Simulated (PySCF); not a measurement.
**Relativistic terms along the 4-electron series**

Hartree-Fock calculated with PySCF 2.14 for the closed shells 1s1/2, 2s1/2, each ion in its own even-tempered s, p basis with a Gaussian nucleus. DC is four-component Dirac-Coulomb; Gaunt and Breit enter at first order (for levels, after relaxing the spinors in their mean field); X2C-1e keeps the bare 1/r₁₂; QED is absent.

```
   ion  E(DC) (hartree)  DC − non-relativistic (hartree)  X2C-1e − DC (hartree)  Gaunt (hartree)  Breit (hartree)
   F⁵⁺          -88.026                         -0.09317               0.004954          0.01007         0.009932
 Sc¹⁷⁺         -522.200                           -3.138                0.06944           0.1428           0.1403
 Ge²⁸⁺        -1248.243                           -17.73                 0.2532           0.5246           0.5146
 Ru⁴⁰⁺        -2417.715                           -66.11                 0.6783            1.407            1.379
 Cs⁵¹⁺        -3863.574                           -168.1                  1.375            2.829            2.771
 Dy⁶²⁺        -5707.070                           -365.3                  2.508            5.053            4.945
 Ir⁷³⁺        -8006.093                           -715.7                  4.295            8.349            8.164
 Ac⁸⁵⁺       -11137.174                            -1376                  7.450            13.60            13.29
Rf¹⁰⁰⁺       -16249.310                            -2894                  14.74            23.74            23.15
```

Q: With what power of Z does each term grow between Z = 21 and Z = 104?

A: DC − non-relativistic: 4.27; X2C-1e − DC: 3.35; Gaunt: 3.20; Breit: 3.19. One-electron relativistic terms scale as Z⁴α² at low Z and faster as Zα grows; two-electron ones (picture change, Gaunt, Breit) as Z³α².

Time and hardware: 9 timed runs behind this needed 36 to 87 s of wall time each (median 44 s), on one thread of various AMD EPYC, Arm Neoverse and Intel Xeon processors. The hosts were shared with other jobs.
